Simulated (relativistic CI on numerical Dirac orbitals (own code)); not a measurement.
# Radial parameters of Mc64+

Calculated at this level of theory: Dirac-Coulomb-Breit CI, orbitals from a KLI potential per configuration, model QED, unscaled Slater integrals (own radial code, finite nucleus).

Slater integrals F^k, G^k are unscaled and averaged over j, outside the closed core [Ar] 3d10 4p6 4d10; ζ comes from projecting the Hamiltonian with its Breit term on Σ l·s of the shell.

- 4s²4f⁵: F^2(4f,4f) = 490800, F^4(4f,4f) = 322770, F^6(4f,4f) = 237010, ζ(4f) = 115940 cm⁻¹; <r>(4f) = 0.2181, <r^2>(4f) = 0.05383 (bohr units).
- 4s²4f⁴5s: F^2(4f,4f) = 493020, F^4(4f,4f) = 324310, F^6(4f,4f) = 238170, ζ(4f) = 117200, G^3(4f,5s) = 70085 cm⁻¹; <r>(4f) = 0.2172, <r^2>(4f) = 0.0534, <r>(5s) = 0.3725, <r^2>(5s) = 0.1555 (bohr units).
- 4s²4f³5s²: F^2(4f,4f) = 495350, F^4(4f,4f) = 325940, F^6(4f,4f) = 239390, ζ(4f) = 118460 cm⁻¹; <r>(4f) = 0.2164, <r^2>(4f) = 0.05295 (bohr units).

Averages of the first 8 configurations, taken without configuration mixing, which lowers the lowest level and can move excited configurations by several eV; other configurations of the list can lie among them:

```json
{"Configuration": "4s²4f⁵", "Parity": "odd", "States": "2002", "Average energy above the lowest level (eV)": "156.4"}
{"Configuration": "4s²4f⁴5s", "Parity": "even", "States": "2002", "Average energy above the lowest level (eV)": "862.6"}
{"Configuration": "4s²4f³5s²", "Parity": "odd", "States": "364", "Average energy above the lowest level (eV)": "1588.9"}
{"Configuration": "4s²4f⁴5p", "Parity": "odd", "States": "6006", "Average energy above the lowest level (eV)": "1250.0"}
{"Configuration": "4s²4f³5s5p", "Parity": "even", "States": "4368", "Average energy above the lowest level (eV)": "1971.3"}
{"Configuration": "4s4f⁶", "Parity": "even", "States": "6006", "Average energy above the lowest level (eV)": "2421.0"}
{"Configuration": "4s²4f³5p²", "Parity": "odd", "States": "5460", "Average energy above the lowest level (eV)": "2364.7"}
{"Configuration": "4s²4f⁴6s", "Parity": "even", "States": "2002", "Average energy above the lowest level (eV)": "2158.2"}
```

Cost: the run behind this took 2.1 s of wall time on one thread (processor not recorded).
